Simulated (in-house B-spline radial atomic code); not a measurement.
The outermost shell (largest non-relativistic mean radius) with and without relativity; Dirac values are averaged over j. Computed with an all-electron radial atomic-structure program (B-spline basis): non-relativistic Hartree-Fock and Dirac-Hartree-Fock, averages of the configuration (point nuclei without relativity, finite nuclei with it).

| ion | configuration | outermost shell | radius non-relativistic (bohr) | radius Dirac (bohr) | radius change (%) | level non-relativistic (eV) | level Dirac (eV) | spin-orbit splitting (eV) |
| --- | --- | --- | --- | --- | --- | --- | --- | --- |
| H | 1s1 | 1s | 1.5 | 1.5 | -0.001775 | -13.606 | -13.606 | - |
| F | [He] 2s2 2p5 | 2p | 1.0848 | 1.0847 | -0.0066891 | -19.865 | -19.852 | 0.072615 |
| Ti | [Ar] 3d2 4s2 | 4s | 3.7662 | 3.741 | -0.6681 | -6.038 | -6.0857 | - |
| Br | [Ar] 3d10 4s2 4p5 | 4p | 2.1116 | 2.1042 | -0.35136 | -12.438 | -12.413 | 0.56128 |
| La | [Xe] 5d1 6s2 | 6s | 4.9312 | 4.7217 | -4.2492 | -4.637 | -4.8883 | - |
| Dy | [Xe] 4f10 6s2 | 6s | 4.6984 | 4.427 | -5.7761 | -4.797 | -5.1073 | - |
| Fr | [Rn] 7s1 | 7s | 6.6297 | 5.9221 | -10.674 | -3.209 | -3.6112 | - |
| Cn | [Rn] 5f14 6d10 7s2 | 7s | 3.6437 | 2.4988 | -31.421 | -6.481 | -12.276 | - |

Cost: 16 timed runs behind this took 0.01 to 3.2 s of wall time each (median 0.17 s), on one thread (processor not recorded).
